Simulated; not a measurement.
The numbers below are computed, except where a source is named.
The thulium ion Tm+, configuration [Xe] 4f13 6s1.

Code: a radial shooting solver on a logarithmic mesh with Libxc functionals. Model: Dirac Kohn-Sham, OLYP, spin-unpolarised, spherical densities, point nucleus; open shells are shared between the two j in proportion to 2j + 1.

Energy parts (eV):
total: -369718.36
kinetic: 409464.67
electron-nucleus: -916078.48
Hartree: 144839.51
exchange-correlation: -7944.06

Orbitals (lengths in bohr, moments of r in powers of bohr; r(max) is where P^2 peaks):
orbital     occ.  eigenvalue (eV)   r(max)
1s1/2          2        -59220.74  0.01261
2s1/2          2        -9996.726  0.07207
2p1/2          2        -9528.582  0.05403
2p3/2          4        -8548.543  0.06035
3s1/2          2        -2252.348   0.2035
3p1/2          2        -2046.584   0.1911
3p3/2          4        -1839.504   0.2043
3d3/2          4        -1489.225   0.1610
3d5/2          6        -1443.902   0.1646
4s1/2          2        -448.8781   0.4646
4p1/2          2        -366.1435   0.4663
4p3/2          4        -319.3504   0.4944
4d3/2          4        -183.3775   0.4959
4d5/2          6        -174.8537   0.5050
5s1/2          2         -60.0880    1.093
5p1/2          2         -37.7465    1.193
5p3/2          4         -31.9771    1.282
4f5/2    5.57143         -10.5995   0.4924
4f7/2    7.42857          -9.3908   0.4979
6s1/2          1          -8.7653    3.126
5d3/2          0          -6.4338    1.884
5d5/2          0          -6.1426    1.953
6p1/2          0          -5.5996    3.978
6p3/2          0          -5.2263    4.296

The highest occupied level is 6s1/2 at -8.765 eV. The density falls to 0.001 e/bohr^3 at r = 4.35 bohr. For comparison, the ionisation energy in NIST's Atomic Spectra Database is 12.07 eV (semi-empirical). In exact Kohn-Sham theory the highest level is minus the ionisation energy, but local and semilocal functionals leave it too shallow, through self-interaction and a potential that decays too fast; potentials with the right tail come closer. Summed over all electrons, <r^2> = 51.96 bohr^2, which gives a Langevin (diamagnetic) susceptibility term of -41.2 x 10^-6 cm^3/mol.

Beside tabulated values, note that spin-unpolarised runs miss the spin-polarisation part of the exchange energy of open shells.

Cost: the calculation behind this needed 0.2 s of wall time on one thread of Arm Neoverse V2. The host was shared with other jobs, which can slow a run.
